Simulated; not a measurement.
Reactions of C2H7NO2Si (`C=C[Si](N)(O)O`).

Calculated with an electronic-structure code (gas phase, PBE0-D4/def2-TZVP geometries, no zero-point term in ΔE). CCSD(T)/CBS is the MP2 limit (def2-TZVPP, def2-QZVPP) plus CCSD(T) − MP2 in def2-TZVPP, frozen cores. This one scheme is used for every species. Functionals use def2-TZVPP. For Ge outer-core shells are correlated without core-valence functions, which leaves a few kJ/mol of doubt a bond. Scalar relativity is left out up to krypton. One conformer a species, not always the lowest.

```
                                                                                 reaction  ωB97X-V (kcal/mol)  r2SCAN-D4 (kcal/mol)  MP2/CBS(def2) (kcal/mol)  CCSD(T)/CBS(def2) (kcal/mol)
                                   `C=C[Si](N)(O)O` + `C=O` → `N[Si](O)(O)C=O` + ethylene                 3.3                   3.2                       4.6                           3.8
                                     `C=C[Si](N)(O)O` + `CCCO` → `C=COCCC` + `N[SiH](O)O`                 9.5                   9.0                      11.5                          11.4
                        `C=C[Si](N)(O)O` + `FC(F)(F)Cl` → `N[Si](O)(O)F` + `C=CC(F)(F)Cl`               -42.0                 -42.6                     -46.4                         -45.0
                   `C=C[Si](N)(O)O` + `[NH2][GeH3]` → `[NH2][GeH2][Si](N)(O)O` + ethylene                 1.0                   0.3                       1.3                           0.7
                                       `C=C[Si](N)(O)O` + H₂O → `N[Si](O)(O)O` + ethylene               -27.3                 -27.6                     -26.3                         -26.6
                                   `C=C[Si](N)(O)O` + ethylene → `C=C[Si](O)(O)C=C` + NH₃                14.6                  14.5                      14.2                          14.5
`C=C[Si](N)(O)O` + `[F][Al]([F])[O][SiH3]` → `C=C[Si](O)(O)O[SiH3]` + `[NH2][Al]([F])[F]`                -1.8                  -1.8                      -1.2                          -1.5
                          `C=C[Si](N)(O)O` + `C=CCC1BC1` → `C=C[Si](O)(O)C=C` + `NCC1BC1`                24.1                  24.6                      26.2                          25.1
                                       `C=C[Si](N)(O)O` + `N=O` → `C=CN=O` + `N[SiH](O)O`                 1.5                  -1.6                       1.7                           2.3
```

Largest T1 diagnostic: 0.015, for `C=CN=O`.

Wall times of runs on species here (3 to 16 atoms): PBE0-D4/def2-TZVPP single point (23 runs), 0.2 to 7 s each on 2 to 4 threads, plus one NVIDIA H100 GPU for 5 of the runs; wB97X-V/def2-TZVPP single point (23 runs), 0.5 to 14 s each on 2 to 4 threads, plus one NVIDIA H100 GPU for 5 of the runs; PBE0-D4/def2-TZVP relaxation (23 runs), 0.8 s to 3 min each on 2 to 4 threads, plus one NVIDIA H100 GPU for 5 of the runs; PBE0-D4/def2-TZVP vibrational analysis (16 runs), 0.8 s to 3.9 min each on 2 to 4 threads. They ran on various AMD EPYC, Arm Neoverse and Intel Xeon processors (where recorded). Some hosts and some GPUs were shared, so the times are rough. The program was a development build.
